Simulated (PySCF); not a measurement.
C$_{3}$H$_{7}$, charge +1, singlet, at a GFN2-xTB geometry (a state made from the parent by changing its charge); LC-WPBE/6-31G*, TDA in PySCF.

Starting point, a job that works:

The PySCF input:
```python
from pyscf import gto, scf, dft, tdscf

mol = gto.Mole()
mol.atom = '''
    C     1.246363    0.222519    0.194424
    C     0.033402   -0.280458   -0.355323
    C    -1.275499    0.022128    0.115529
    H     1.912610   -0.616089    0.449339
    H     1.118966    0.890118    1.043523
    H     1.840594    0.702677   -0.598337
    H     0.113522   -0.953190   -1.207634
    H    -1.815623   -0.912341    0.332705
    H    -1.887639    0.406425   -0.714972
    H    -1.308018    0.697266    0.967597
'''
mol.basis = '6-31g*'
mol.charge = 1
mol.spin = 0
mol.verbose = 4
mol.build()

mf = dft.RKS(mol)
mf.xc = 'lc_wpbe'
mf.kernel()
td = mf.TDA()
td.nstates = 5
td.kernel()
td.analyze()
```

It converges to -118.12140 Eh.

Edit:
```diff
 td.nstates = 5
+td.analyze()
 td.kernel()
-td.analyze()
```

Task: What happens when this is run?

Result: td.analyze() was called ahead of td.kernel(). The run stops with an error: `TypeError: unsupported operand type(s) for *: 'NoneType' and 'float'`.

Edit:
```diff
 td = mf.TDA()
-td.nstates = 5
+td.nstate = 5
 td.kernel()
```

Task: What does the program do after this edit?

Result: td.nstate is no attribute, so the default of three states ran. The run ends without an error and gives excitation energies of 5.60, 6.21, 7.52 eV, where the correct input gives 5.60, 6.21, 7.52, 7.53, 9.28 eV.

Edit:
```diff
 mf.xc = 'lc_wpbe'
+mf.max_cycle = 2
 mf.kernel()
```

Task: What does the program do after this edit?

Result: The response ran on an unconverged SCF. The run doesn't converge: `WARN: Ground state SCF is not converged`.
